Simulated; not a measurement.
Reactions of C2H8SeSi, SMILES `C[SiH2][Se]C`.

Gas-phase electronic energies from the program, PBE0-D4/def2-TZVP geometries. CBS: MP2 limit from def2 TZ/QZ plus the TZ coupled-cluster correction, frozen cores. This one scheme is used for every species. DFT in def2-TZVPP. For Se outer-core shells are correlated without core-valence functions, which leaves a few kJ/mol of doubt a bond. Scalar relativity is left out up to krypton. Each species was taken in one conformer, which may not be the lowest.

```csv
reaction,MP2/CBS(def2) (kJ/mol),r2SCAN-D4 (kJ/mol),PBE-D4 (kJ/mol),CCSD(T)/CBS(def2) (kJ/mol)
`C[SiH2][Se]C` + `CCOC(F)F` → `C[SiH2]OC(F)F` + `CC[Se]C`,-68,-58,-50,-63
`C[SiH2][Se]C` + `CO[SiH2]N[SiH2]F` → `CO[SiH2][Se]C` + `C[SiH2]N[SiH2]F`,7,7,5,7
`C[SiH2][Se]C` + `CSS` → `C[SiH2]SSC` + `C[SeH]`,-1,-2,-2,-1
`C[SiH2][Se]C` + `C=CCS[SiH3]` → `C=C[Se][SiH2]C` + `CCS[SiH3]`,5,4,4,6
`C[SiH2][Se]C` + `CCB(O)S` → `CC[Se][SiH2]C` + `CB(O)S`,-14,-12,-12,-12
`C[SiH2][Se]C` + `OCC=S` → `C[Se]CC=S` + `C[SiH2]O`,-90,-71,-62,-80
`C[SiH2][Se]C` + `[OH][Al]([F])[Cl]` → `C[Se][Al]([F])[Cl]` + `C[SiH2]O`,-6,-8,-6,-8
`C[SiH2][Se]C` + `C#COC=C` → `C#C[Se]C` + `C=CO[SiH2]C`,-99,-87,-75,-95
`C[SiH2][Se]C` + `CC=O` → `C[Se]C(C)=O` + `C[SiH3]`,65,50,49,64
`C[SiH2][Se]C` + `BCl` → `C[SiH2]BCl` + `C[SeH]`,96,80,74,85
```

Largest T1 diagnostic: 0.016, for `OCC=S`.

Wall times of runs on species here: PBE0-D4/def2-TZVP vibrational analysis (19 runs), 3.1 s to 6.6 min each. They ran on 2 to 4 threads of various AMD EPYC, Arm Neoverse and Intel Xeon processors (where recorded), plus one NVIDIA H100 GPU for one of the runs. Some shared hosts and GPUs; development build.
